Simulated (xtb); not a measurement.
xtb input (GFN1-xTB):

```bash
xtb mol.xyz --gfn 1 --sp --chrg -1 --uhf 0
```
mol.xyz:
```
13

C      1.44426070    -0.53658161    -0.27402555
C      1.36902390     0.90871354     0.23061831
C     -0.09966705     0.54899598     0.74559223
C      0.14065038    -0.72927474     0.15909879
C     -1.28634728    -0.95967727    -0.32215211
C     -1.37294596     0.60773327    -0.18472220
H      2.26019345    -1.18278387    -0.58882787
H      1.29799486     1.63376910    -0.58908418
H      2.10293262     1.28829290     0.96136211
H     -1.43086623    -1.37938019    -1.32226701
H     -1.92490781    -1.48935370     0.39132526
H     -1.16856776     1.04398640    -1.17825130
H     -2.30662743     1.04601428     0.19928636
```

End of the output:

```
         :::::::::::::::::::::::::::::::::::::::::::::::::::::
         ::                     SUMMARY                     ::
         :::::::::::::::::::::::::::::::::::::::::::::::::::::
         :: total energy             -16.491903626014 Eh    ::
         :: gradient norm              0.035373509624 Eh/a0 ::
         :: HOMO-LUMO gap              2.853597067351 eV    ::
         ::.................................................::
         :: SCC energy               -16.706455255920 Eh    ::
         :: -> electrostatic           0.113516500208 Eh    ::
         :: repulsion energy           0.219022808674 Eh    ::
         :: dispersion energy         -0.004471178769 Eh    ::
         :: halogen bond corr.         0.000000000000 Eh    ::
         :: add. restraining           0.000000000000 Eh    ::
         :: total charge              -1.000000000000 e     ::
         :::::::::::::::::::::::::::::::::::::::::::::::::::::

           -------------------------------------------------
          |                Property Printout                |
           -------------------------------------------------

    * Orbital Energies and Occupations

         #    Occupation            Energy/Eh            Energy/eV
      -------------------------------------------------------------
         1        2.0000           -0.4483119             -12.1992
       ...           ...                  ...                  ...
         4        2.0000           -0.3862701             -10.5109
         5        2.0000           -0.3695085             -10.0548
         6        2.0000           -0.3524203              -9.5898
         7        2.0000           -0.3288716              -8.9491
         8        2.0000           -0.3103087              -8.4439
         9        2.0000           -0.3016617              -8.2086
        10        2.0000           -0.2919173              -7.9435
        11        2.0000           -0.2856136              -7.7719
        12        2.0000           -0.2502702              -6.8102
        13        2.0000           -0.2272082              -6.1826
        14        2.0000           -0.2107185              -5.7339
        15        2.0000           -0.1497627              -4.0753
        16        2.0000           -0.1125388              -3.0623 (HOMO)
        17                         -0.0076710              -0.2087 (LUMO)
Note: The following floating-point exceptions are signalling: IEEE_DENORMAL
normal termination of xtb
        18                          0.0700883               1.9072
        19                          0.0826734               2.2497
        20                          0.0944095               2.5690
        21                          0.1072620               2.9187
        22                          0.1180220               3.2115
        23                          0.1341464               3.6503
        24                          0.1550059               4.2179
        25                          0.1825734               4.9681
        26                          0.2051717               5.5830
        27                          0.2698495               7.3430
       ...                                ...                  ...
        38                          0.8786525              23.9094
      -------------------------------------------------------------
                  HL-Gap            0.1048678 Eh            2.8536 eV
             Fermi-level           -0.0601049 Eh           -1.6355 eV

  Mulliken/CM5 charges         n(s)   n(p)   n(d)
     1C    -0.24674 -0.30098   1.039  3.208  0.000
     2C     0.00485 -0.09088   1.014  2.981  0.000
     3C    -0.40498 -0.41637   1.259  3.146  0.000
     4C     0.00728 -0.00373   1.104  2.888  0.000
     5C    -0.05893 -0.15924   1.024  3.035  0.000
     6C    -0.00590 -0.10443   1.022  2.984  0.000
     7H    -0.05081  0.00189   1.051  0.000  0.000
     8H    -0.03656  0.01791   1.037  0.000  0.000
     9H    -0.06130 -0.00984   1.061  0.000  0.000
    10H    -0.03292  0.02011   1.033  0.000  0.000
    11H    -0.02805  0.02585   1.028  0.000  0.000
    12H    -0.02877  0.02524   1.029  0.000  0.000
    13H    -0.05717 -0.00554   1.057  0.000  0.000

Wiberg/Mayer (AO) data.
largest (>0.10) Wiberg bond orders for each atom

 ---------------------------------------------------------------------------
     #   Z sym  total        # sym  WBO       # sym  WBO       # sym  WBO
 ---------------------------------------------------------------------------
     1   6 C    3.859 --     4 C    1.586     2 C    1.040     7 H    0.977
                             3 C    0.152
     2   6 C    3.986 --     1 C    1.040     9 H    0.976     8 H    0.968
                             3 C    0.931
     3   6 C    3.371 --     4 C    1.236     6 C    0.938     2 C    0.931
                             1 C    0.152
     4   6 C    3.936 --     1 C    1.586     3 C    1.236     5 C    0.983
     5   6 C    3.988 --     6 C    0.991     4 C    0.983    11 H    0.981
                            10 H    0.980
     6   6 C    3.975 --     5 C    0.991    13 H    0.979    12 H    0.977
                             3 C    0.938
     7   1 H    1.008 --     1 C    0.977
     8   1 H    1.030 --     2 C    0.968
     9   1 H    1.029 --     2 C    0.976
    10   1 H    1.018 --     5 C    0.980
    11   1 H    1.025 --     5 C    0.981
    12   1 H    1.012 --     6 C    0.977
    13   1 H    1.037 --     6 C    0.979
 ---------------------------------------------------------------------------

Topologies differ in total number of bonds
Writing topology from bond orders to xtbtopo.mol

 dipole moment from electron density (au)
     X       Y       Z
  -0.5104  -0.3078  -1.0091  total (Debye):    2.979

           -------------------------------------------------
          | TOTAL ENERGY              -16.491903626014 Eh   |
          | GRADIENT NORM               0.035373509624 Eh/α |
          | HOMO-LUMO GAP               2.853597067351 eV   |
           -------------------------------------------------

------------------------------------------------------------------------
------------------------------------------------------------------------
 total:
 SCF:
```
